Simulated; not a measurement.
Lr V, 99 electrons, occupied as [Xe] 4f14 5d10 5f13 6s1.75 6p6 6f0.25 (fractional occupations, a model configuration). Method: Dirac Kohn-Sham, LDA (Slater exchange, VWN5 correlation), spin-unpolarised, spherical densities, point nucleus; open shells fill j = l - 1/2 first; computed with a radial shooting solver on a logarithmic mesh with Libxc functionals.

Normalised radial functions P(r) = r R(r) (large component), r in bohr:

```
   r/bohr * 5d5/2, o 5f5/2 (the largest magnitude, 1.25, reaches the edge; | marks zero, & curves that meet)
0.0005707                             &
0.0009223                             &
 0.001502                             &
 0.002428                             &
 0.003924                             &
 0.006393                             &
  0.01033                             &
   0.0167                             o*
  0.02698                             o   *
  0.04395                             |o      *
  0.07103                             |  o        *
   0.1148                             |     *  o
    0.187                *            |            o
   0.3022                  *          |    o
   0.4884              o              |                    *
   0.7893     o                       |                          *
    1.286              o              |       *
    2.078                        o    |*
    3.358                            o*
    5.471                             &
    8.841                             &
```

5d5/2: eigenvalue -196.94 eV, 2 radial nodes at r = 0.137, 0.363 bohr, <r> = 0.713 bohr, 90 % of the charge inside 1.03 bohr. 5f5/2: eigenvalue -58.772 eV, 1 radial node at r = 0.347 bohr, <r> = 0.938 bohr, 90 % of the charge inside 1.46 bohr.

Cost: the calculation behind this took 0.32 s of wall time on one thread (processor not recorded).
